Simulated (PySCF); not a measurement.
Someone meant to run TPSS/aug-cc-pVDZ (PySCF) on FOS, doublet, at a GFN2-xTB geometry.

Here is a job for PySCF.
```python
from pyscf import gto, scf, dft

mol = gto.M(
    atom='''
O    -1.19502904   -0.51179322    0.02875724
O    -1.19502904   -0.51179322    0.02875724
S    -0.14028508    0.46479902    0.00071897
F     1.31164375   -0.37138205   -0.02684017
''',
    basis='aug-cc-pvdz',
    charge=0,
    spin=1,
    verbose=4,
)

mf = dft.UKS(mol)
mf.xc = 'tpss'
mf.kernel()
```

The log (banner, timings and long lists left out):

```
PySCF version 2.14.0

[INPUT] verbose = 4
[INPUT] num. atoms = 4
[INPUT] num. electrons = 41
[INPUT] charge = 0
[INPUT] spin (= nelec alpha-beta = 2S) = 1
[INPUT] symmetry False subgroup None
[INPUT] Mole.unit = angstrom
[INPUT] Symbol           X                Y                Z      unit          X                Y                Z       unit  Magmom
[INPUT]  1 O     -1.195029040000  -0.511793220000   0.028757240000 AA   -2.258277596502  -0.967149018209   0.054343307698 Bohr   0.0
[INPUT]  2 O     -1.195029040000  -0.511793220000   0.028757240000 AA   -2.258277596502  -0.967149018209   0.054343307698 Bohr   0.0
[INPUT]  3 S     -0.140285080000   0.464799020000   0.000718970000 AA   -0.265100380563   0.878342850766   0.001358656392 Bohr   0.0
[INPUT]  4 F      1.311643750000  -0.371382050000  -0.026840170000 AA    2.478647460497  -0.701810362080  -0.050720570437 Bohr   0.0

WARN: Atoms [0 1] have the same coordinates

WARN: Atoms [1 0] have the same coordinates

Traceback (most recent call last):
  File "input.py", line 3, in <module>
  File "site-packages/pyscf/gto/mole.py", line 119, in M
  File "site-packages/pyscf/gto/mole.py", line 2624, in build
  File "site-packages/pyscf/gto/mole.py", line 2854, in dump_input
  File "site-packages/pyscf/gto/mole.py", line 2440, in enuc
  File "site-packages/pyscf/gto/mole.py", line 1545, in classical_coulomb_energy
RuntimeError: Ill geometry
```

### Question
Find the mistake and give the fix.

### Answer
The line of atom 1 was pasted twice. The program stops before any SCF cycle: `RuntimeError: Ill geometry`. Mend: delete the second copy.
```diff
     atom='''
-O    -1.19502904   -0.51179322    0.02875724
-O    -1.19502904   -0.51179322    0.02875724
-S    -0.14028508    0.46479902    0.00071897
-F     1.31164375   -0.37138205   -0.02684017
+O    -1.195029   -0.511793    0.028757
+S    -0.140285    0.464799    0.000719
+F     1.311644   -0.371382   -0.026840
 ''',
```
The mended run converges to -573.27719 Eh.
